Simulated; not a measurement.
The radium ion Ra2+, 86 electrons, occupied as [Rn]. Method: scalar-relativistic Kohn-Sham, r2SCAN, spin-polarised, spherical densities, finite nucleus; meta-GGA in the generalised Kohn-Sham scheme; Fermi nuclear charge, rms radius 5.7211 fm; computed with a radial shooting solver on a logarithmic mesh with Libxc functionals.

Normalised radial functions P(r) = r R(r), r in bohr:

| r | 5d | 6s | 6p |
|---|---|---|---|
| 0.002513 | 0.0002 | 0.0911 | 0.0071 |
| 0.003379 | 0.0005 | 0.1031 | 0.0114 |
| 0.00458 | 0.0011 | 0.1120 | 0.0182 |
| 0.006158 | 0.0024 | 0.1135 | 0.0285 |
| 0.008279 | 0.0051 | 0.1028 | 0.0435 |
| 0.01113 | 0.0108 | 0.0742 | 0.0642 |
| 0.01496 | 0.0225 | 0.0235 | 0.0906 |
| 0.02012 | 0.0452 | -0.0473 | 0.1190 |
| 0.02705 | 0.0868 | -0.1232 | 0.1400 |
| 0.03637 | 0.1562 | -0.1706 | 0.1363 |
| 0.04889 | 0.2564 | -0.1442 | 0.0868 |
| 0.06574 | 0.3690 | -0.0178 | -0.0169 |
| 0.08838 | 0.4347 | 0.1602 | -0.1416 |
| 0.1188 | 0.3538 | 0.2428 | -0.1969 |
| 0.161 | 0.0422 | 0.0797 | -0.0833 |
| 0.2165 | -0.3891 | -0.2310 | 0.1539 |
| 0.2911 | -0.6281 | -0.3255 | 0.2806 |
| 0.3914 | -0.3597 | 0.0206 | 0.0844 |
| 0.5262 | 0.3456 | 0.4552 | -0.2919 |
| 0.7075 | 0.9984 | 0.3807 | -0.4136 |
| 0.9512 | 1.1422 | -0.2469 | -0.0533 |
| 1.279 | 0.8105 | -0.8246 | 0.5074 |
| 1.719 | 0.3829 | -0.8849 | 0.8146 |
| 2.312 | 0.1181 | -0.5491 | 0.7079 |
| 3.108 | 0.0219 | -0.2063 | 0.3879 |
| 4.178 | 0.0021 | -0.0428 | 0.1293 |
| 5.618 | 0.0001 | -0.0041 | 0.0238 |

5d: eigenvalue -82.943 eV, 2 radial nodes at r = 0.166, 0.461 bohr, <r> = 0.996 bohr, 90 % of the charge inside 1.46 bohr. 6s: eigenvalue -48.029 eV, 5 radial nodes at r = 0.0166, 0.0678, 0.174, 0.387, 0.859 bohr, <r> = 1.68 bohr, 90 % of the charge inside 2.40 bohr. 6p: eigenvalue -29.107 eV, 4 radial nodes at r = 0.0631, 0.180, 0.419, 0.979 bohr, <r> = 2.06 bohr, 90 % of the charge inside 2.96 bohr.

Time and hardware: the calculation behind this took 0.3 s on one thread (processor not recorded).
